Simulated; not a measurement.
The numbers below are computed, except where a source is named.
All-electron atom: F7+ in 1s1 2s1 (not the ground configuration). Code: a radial shooting solver on a logarithmic mesh with Libxc functionals. Model: Dirac Kohn-Sham, XLYP, spin-unpolarised, spherical densities, finite nucleus; Fermi nuclear charge, rms radius 2.8976 fm.

Unscreened Slater integrals over Kohn-Sham orbitals (cm^-1). Large and small components are both included. Empty in this configuration: 2p1/2.

integral           value
F0(2s1/2,2s1/2)   277240
F0(2s1/2,1s1/2)   387620
G0(2s1/2,1s1/2)    38234
F0(2s1/2,2p1/2)   295760
G1(2s1/2,2p1/2)   166760
F0(1s1/2,1s1/2)  1222200
F0(1s1/2,2p1/2)   439540
G1(1s1/2,2p1/2)    81792
F0(2p1/2,2p1/2)   325330

Run time: the calculation behind this took 0.06 s (wall time) on one thread of Arm Neoverse N1. The host was shared, so the time is rough.
